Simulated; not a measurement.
The numbers below are computed, except where a source is named.
Problem. Coulomb parameter of the 4f shell of the thulium ion Tm2+ in the model configuration [Xe] 4f11 5d2, as a second difference U = [E(n + 0.25) + E(n - 0.25) - 2 E(n)] / (0.25)^2 with all orbitals relaxed. "Bare": the charge of the atom changes with n. "Screened": the 5d shell takes up the change at fixed total charge, which measures U(4f,4f) + U(5d,5d) - 2 U(4f,5d). Level of theory: scalar-relativistic Kohn-Sham, PBE, spin-unpolarised, spherical densities, point nucleus (a radial shooting solver on a logarithmic mesh with Libxc functionals). Estimate both.

Solution. U(bare) = 18.762 eV, U(screened by 5d) = 6.013 eV, against the Slater integral F0(4f,4f) = 35.149 eV with frozen orbitals.

Time and hardware: 5 timed runs behind this needed 0.15 s of wall time each, on one thread (processor not recorded).
